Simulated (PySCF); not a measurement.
Trends in electronic spectra. The calculation used TDDFT PBE0/def2-SVPD, vertical, gas phase, core orbitals frozen in the response in PySCF 2.14.0, density-fitted response routines. Geometries: GFN2-xTB; one conformer of each isolated species. Triplets are in the Tamm–Dancoff approximation.

**Question.** Rank by computed HOMO energy, highest first.
A. `N#C[C@@H](F)CF`
B. `C=C/C=C\C=N\C`
C. `C=N[SiH](P)P`
D. `c1ccc(n1C)C`
E. `[C@H]1(C(F)F)[C@@H]2[C@]1(C2)C`
F. `C#CC#CC(C)=O`
G. `C#CP1CC(OC)C1`

**Answer.** D (-5.74 eV), B (-6.57 eV), G (-6.74 eV), C (-6.98 eV), E (-7.34 eV), F (-7.86 eV), A (-10.11 eV).

```json
{"SMILES": "Cc1cccn1C", "HOMO (eV)": "-5.74", "S1 (eV)": "5.33", "first f ≥ 0.01 (nm)": "202", "LUMO (eV)": "0.61", "f (S1)": "0.003", "S1 mainly": "H→L (98%)"}
{"SMILES": "C=C/C=C\\C=N\\C", "HOMO (eV)": "-6.57", "S1 (eV)": "3.78", "first f ≥ 0.01 (nm)": "276", "LUMO (eV)": "-1.80", "f (S1)": "0.000", "S1 mainly": "H-1→L (98%)"}
{"SMILES": "C#CP1CC(OC)C1", "HOMO (eV)": "-6.74", "S1 (eV)": "5.09", "first f ≥ 0.01 (nm)": "244", "LUMO (eV)": "-0.30", "f (S1)": "0.017", "S1 mainly": "H→L (94%)"}
{"SMILES": "C=N[SiH](P)P", "HOMO (eV)": "-6.98", "S1 (eV)": "3.96", "first f ≥ 0.01 (nm)": "224", "LUMO (eV)": "-1.12", "f (S1)": "0.001", "S1 mainly": "H→L (92%)"}
{"SMILES": "C[C@@]12C[C@@H]1[C@@H]2C(F)F", "HOMO (eV)": "-7.34", "S1 (eV)": "6.93", "first f ≥ 0.01 (nm)": "158", "LUMO (eV)": "0.71", "f (S1)": "0.009", "S1 mainly": "H→L (98%)"}
{"SMILES": "C#CC#CC(C)=O", "HOMO (eV)": "-7.86", "S1 (eV)": "3.62", "first f ≥ 0.01 (nm)": "274", "LUMO (eV)": "-2.45", "f (S1)": "0.000", "S1 mainly": "H→L (86%)"}
{"SMILES": "N#C[C@@H](F)CF", "HOMO (eV)": "-10.11", "S1 (eV)": "7.38", "first f ≥ 0.01 (nm)": "136", "LUMO (eV)": "-0.64", "f (S1)": "0.001", "S1 mainly": "H→L (85%)"}
```

H and L stand for HOMO and LUMO.

- `Cc1cccn1C`: Löwdin shares by element: HOMO carbon 79% or more (atoms not listed hold the other 21%); LUMO carbon 39% or more, hydrogen 19% or more (atoms not listed hold the other 43%).
- `C=C/C=C\C=N\C`: Löwdin shares by element: HOMO carbon 57% or more, nitrogen 13% (atoms not listed hold the other 30%); LUMO carbon 49% or more, nitrogen 16% (atoms not listed hold the other 35%).
- `C#CP1CC(OC)C1`: Löwdin shares by element: HOMO phosphorus 37%, carbon 36% or more (atoms not listed hold the other 27%); LUMO carbon 49% or more, phosphorus 28% (atoms not listed hold the other 23%).
- `C=N[SiH](P)P`: Löwdin shares by element: HOMO nitrogen 43%, phosphorus 20% or more, carbon 12%, silicon 10%; LUMO carbon 40%, nitrogen 32%, phosphorus 7% or more, silicon 7% (atoms not listed hold the other 15%).
- `C[C@@]12C[C@@H]1[C@@H]2C(F)F`: Löwdin shares by element: HOMO carbon 68% or more (atoms not listed hold the other 31%); LUMO carbon 35% or more, hydrogen 18% or more (atoms not listed hold the other 47%).
- `C#CC#CC(C)=O`: Löwdin shares by element: HOMO carbon 49% or more, oxygen 30% (atoms not listed hold the other 21%); LUMO carbon 49% or more, oxygen 20% (atoms not listed hold the other 31%).
- `N#C[C@@H](F)CF`: Löwdin shares by element: HOMO carbon 43%, nitrogen 30% (atoms not listed hold the other 27%); LUMO carbon 44% or more, nitrogen 31%, fluorine 13% or more.

Without π bonds the low states may be Rydberg-like; a valence basis with one diffuse set may place them up to an eV too high.

Timing: 7 timed runs behind this (TDDFT PBE0/def2-SVPD; inputs of 9 to 17 atoms) took 16 to 47 s of wall time each (median 24 s), on one thread of various AMD EPYC, Arm Neoverse and Intel Xeon processors (where recorded). Some hosts were shared with other jobs.
